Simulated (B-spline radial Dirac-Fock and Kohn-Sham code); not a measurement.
**Atomic SCF run for No³⁺**

ΔSCF core binding energies without Breit or QED terms, calculated with an atomic code on a B-spline grid. Keys: rel is the Hamiltonian (dirac, or spin-free x2c and nr, where L3 and M5 stand for the whole 2p and 3d shells), method is hf or an exchange,correlation pair (spin-unpolarised, also for the hole states), nuc the nuclear model, radius_factor scales its radius, rmax is the box in bohr, h the logarithmic mesh step, order the B-spline order, points the quadrature points per cell, c_factor scales the speed of light, and damp, ndamp, maxit and tol steer the iteration. The run stops when the commutator error falls below 10·tol·max(1, Z/10), or the numerical noise floor, and the energy has settled to about 1e-8 Ha; the virial ratio is −V/T.

Input (task.json):

```json
{"items": [{"Z": 102, "q": 3, "cfg": [[1, 0, 2], [2, 0, 2], [2, 1, 6], [3, 0, 2], [3, 1, 6], [3, 2, 10], [4, 0, 2], [4, 1, 6], [4, 2, 10], [4, 3, 14], [5, 0, 2], [5, 1, 6], [5, 2, 10], [5, 3, 13], [6, 0, 2], [6, 1, 6]], "A": 259, "rrms": 5.8989, "do": "settings", "holes": ["K", "L3", "M5"],
  "settings": [{"rel": "dirac", "method": "hf", "nuc": "fermi", "radius_factor": 1.0, "rmax": 45.0, "h": 0.3, "order": 8, "points": 10, "c_factor": 2.0, "maxit": 60, "damp": 0.5, "ndamp": 3, "tol": 1e-08}]}]}
```

Command: `python xray2_run.py task.json out`

Ground-state iterations:

```
iter   energy (Ha)        error
   1   -33537.16208615  4.58e+00
   2   -33541.46549275  7.82e-01
   3   -33550.77182345  1.35e-01
   4   -33550.94621963  4.42e-02
   5   -33550.96331098  9.57e-03
   6   -33550.96412991  2.17e-03
   7   -33550.96417562  9.63e-04
   8   -33550.96419318  4.70e-04
   9   -33550.96419626  2.03e-05
  10   -33550.96419627  3.12e-07
```

The ground state converged in 10 iterations, with total energy -33550.96420 Ha, virial ratio 1.95369 and highest orbital energy -53.30 eV. ΔSCF binding energies: K (1s) 129923.0 eV, L3 (2p3/2) 21752.2 eV, M5 (3d5/2) 4905.8 eV.
